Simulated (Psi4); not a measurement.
Intended: C$_{5}$H$_{7}$, doublet, at a GFN2-xTB geometry, Psi4 1.11 with TPSS/def2-SV(P).

Here is a job for Psi4.
```
memory 2 GB

molecule mol {
0 4
C 
C  1 1.422420
C  2 1.480314 1 62.311009
C  1 1.494961 2 139.628497 3 -130.169210
C  1 1.490331 2 140.150417 3 126.834022
H  2 1.067170 1 135.084095 5 -107.926301
H  3 1.083625 2 118.603921 6 126.680783
H  3 1.086389 7 112.840191 2 147.917695
H  4 1.080744 1 117.581023 2 117.559649
H  4 1.080220 9 114.076032 1 145.034969
H  5 1.080292 1 118.019809 2 -118.187749
H  5 1.080489 11 114.034370 1 -144.976765
}

set {
  basis def2-sv(p)
  reference uks
}

energy('tpss')
print_variables()
```

It wrote (shortened):

```
   => Loading Basis Set <=

    Name: DEF2-SV(P)
    Role: ORBITAL
    Keyword: BASIS

         ---------------------------------------------------------
                                   SCF
               by Justin Turney, Rob Parrish, Andy Simmonett
                          and Daniel G. A. Smith
                              UKS Reference
         ---------------------------------------------------------

  ==> Geometry <==

    Molecular point group: c1
    Full point group: C1

    Geometry (in Angstrom), charge = 0, multiplicity = 4:

       Center              X                  Y                   Z               Mass
    ------------   -----------------  -----------------  -----------------  -----------------
         C           -0.003676035730     0.027311715950     0.051682892073    12.000000000000
         C           -0.003676035730     0.027311715950     1.474102892073    12.000000000000
         C           -0.003676035730    -1.283481055715     0.786242551344    12.000000000000
         C            0.736279804525     0.651941578512    -1.087268942198    12.000000000000
         C           -0.768007324840     0.599812745227    -1.092487873822    12.000000000000
         H            0.611737450151     0.462076728345     2.229812779723     1.007825032230
         H           -0.917648485920    -1.865585611551     0.779046233203     1.007825032230
         H            0.889793594004    -1.901435207311     0.795502496751     1.007825032230
         H            1.273726734737    -0.005723849854    -1.755576188211     1.007825032230
         H            1.218903459190     1.604433715125    -0.923841936937     1.007825032230
         H           -1.255395221325    -0.085336611076    -1.770760830073     1.007825032230
         H           -1.312033598944     1.518943752952    -0.929116876264     1.007825032230

  Running in c1 symmetry.

  Rotational constants: A =      0.38389  B =      0.14482  C =      0.14120 [cm^-1]
  Rotational constants: A =  11508.88075  B =   4341.71694  C =   4233.02336 [MHz]
  Nuclear repulsion =  162.180069093009223

  Charge       = 0
  Multiplicity = 4
  Electrons    = 37
  Nalpha       = 20
  Nbeta        = 17

  ==> Algorithm <==

  SCF Algorithm Type is DF.
  DIIS enabled.
  MOM disabled.
  Fractional occupation disabled.
  Guess Type is SAD.
  Energy threshold   = 1.00e-06
  Density threshold  = 1.00e-06
  Integral threshold = 1.00e-12

  ==> Primary Basis <==

  Basis Set: DEF2-SV(P)
[...]
      Ntotal   =   36.9999939116 ; deviation = -6.088e-06

   @Spin Contamination Metric:   9.168417739E-03
   @S^2 Expected:                3.750000000E+00
   @S^2 Observed:                3.759168418E+00
   @S   Expected:                1.500000000E+00
   @S   Observed:                1.500000000E+00

    Orbital Energies [Eh]
    ---------------------

    Alpha Occupied:

[...]
    Alpha Virtual:

[...]
      84A      2.807468

    Beta Occupied:

[...]
    Beta Virtual:

[...]
      84A      2.860090

    Final Occupation by Irrep:
              A
    DOCC [    17 ]
    SOCC [     3 ]
    NA   [    20 ]
    NB   [    17 ]

  @DF-UKS Final Energy:  -194.18748062216417

   => Energetics <=

    Nuclear Repulsion Energy =            162.1800690930092230
    One-Electron Energy =                -579.5553228393841891
    Two-Electron Energy =                 252.9207492493154348
    DFT Exchange-Correlation Energy =     -29.7329761251046634
    Empirical Dispersion Energy =           0.0000000000000000
    VV10 Nonlocal Energy =                  0.0000000000000000
    Total Energy =                       -194.1874806221641734

  UHF NO Occupations:
  HONO-2 :   18  A 1.0000000
  HONO-1 :   19  A 1.0000000
  HONO-0 :   20  A 1.0000000
  LUNO+0 :   21  A 0.0018236
  LUNO+1 :   22  A 0.0009819
  LUNO+2 :   23  A 0.0006546
  LUNO+3 :   24  A 0.0004393

Computation Completed

Properties will be evaluated at   0.000000,   0.000000,   0.000000 [a0]

Properties computed using the SCF density matrix

 Multipole Moments:

 ------------------------------------------------------------------------------------
     Multipole            Electronic (a.u.)      Nuclear  (a.u.)        Total (a.u.)
 ------------------------------------------------------------------------------------

 L = 1.  Multiply by 2.5417464519 to convert [e a0] to [Debye]
 Dipole X            :         -0.2807143            0.4772506            0.1965363
 Dipole Y            :          0.1246953           -0.2555796           -0.1308843
 Dipole Z            :          2.1468655           -1.4764529            0.6704126
 Magnitude           :                                                    0.7107815

 ------------------------------------------------------------------------------------

  Variable Map:
  ----------------------------------------------------------------------------
[...]
  Array Variable Map:
  ----------------------------------------------------------------------------
[...]
[...]
```

### Question
Why isn't this the intended calculation, and what should change?

### Answer
The multiplicity was typed as 4. The run ends without an error, but with the wrong result: -194.18748 Eh against -194.48734 Eh for the correct input (188.2 kcal/mol). Signs: <S^2> 3.76 in place of 0.75. Mend: 0 2.
```diff
 molecule mol {
-0 4
+0 2
 C
```
